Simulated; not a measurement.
The same molecule with X = F, Cl, Br, I. PBE0-D4/def2-TZVP geometries, multiplicity 1.

Elements past krypton have def2 core potentials. Scalar relativity is left out up to krypton.

```json
{"X": "F", "molecule": "`FC1CO1`", "mean X–C bond length / Å": "1.351", "HOMO–LUMO gap (PBE0/def2-TZVPP) / eV": "10.42", "ideal-gas entropy at 298 K and 1 bar (rigid rotor, harmonic PBE0-D4/def2-TZVP) / J/(mol·K)": "267", "HOMO–LUMO gap (PBE/def2-TZVPP) / eV": "7.72"}
{"X": "Br", "molecule": "`BrC1CO1`", "mean X–C bond length / Å": "1.922", "HOMO–LUMO gap (PBE0/def2-TZVPP) / eV": "8.01", "ideal-gas entropy at 298 K and 1 bar (rigid rotor, harmonic PBE0-D4/def2-TZVP) / J/(mol·K)": "290", "HOMO–LUMO gap (PBE/def2-TZVPP) / eV": "5.65"}
{"X": "I", "molecule": "`IC1CO1`", "mean X–C bond length / Å": "2.125", "HOMO–LUMO gap (PBE0/def2-TZVPP) / eV": "6.51", "ideal-gas entropy at 298 K and 1 bar (rigid rotor, harmonic PBE0-D4/def2-TZVP) / J/(mol·K)": "299", "HOMO–LUMO gap (PBE/def2-TZVPP) / eV": "4.44"}
```

Give the row for X = Cl, `ClC1CO1`. (Estimate.)

Computed: 
| X | molecule | mean X–C bond length / Å | HOMO–LUMO gap (PBE0/def2-TZVPP) / eV | ideal-gas entropy at 298 K and 1 bar (rigid rotor, harmonic PBE0-D4/def2-TZVP) / J/(mol·K) | HOMO–LUMO gap (PBE/def2-TZVPP) / eV |
| --- | --- | --- | --- | --- | --- |
| Cl | `ClC1CO1` | 1.755 | 9.20 | 279 | 6.59 |

From F to I the mean X–C bond length rises at each step, by 0.774 Å in all; the HOMO–LUMO gap (PBE0/def2-TZVPP) falls at each step, by 3.91 eV in all; the ideal-gas entropy at 298 K and 1 bar (rigid rotor, harmonic PBE0-D4/def2-TZVP) rises at each step, by 32 J/(mol·K) in all; the HOMO–LUMO gap (PBE/def2-TZVPP) falls at each step, by 3.28 eV in all. Bonds lengthen as the atom grows down the group.

Spin–orbit coupling is left out; it splits and shifts lone-pair levels of the heavy atoms by tenths of an eV.

Positive LUMOs are unbound, so they and the gaps depend on the basis.

Wall times of runs on species here (7 atoms): PBE0-D4/def2-TZVPP single point (4 runs), 1.5 to 3.4 s each; PBE0-D4/def2-TZVP relaxation (4 runs), 11 to 31 s each; PBE0-D4/def2-TZVP vibrational analysis (4 runs), 45 s to 2 min each. They ran on 2 to 4 threads of Arm Neoverse V1 (where recorded). Some hosts were shared, and the program was a development build.
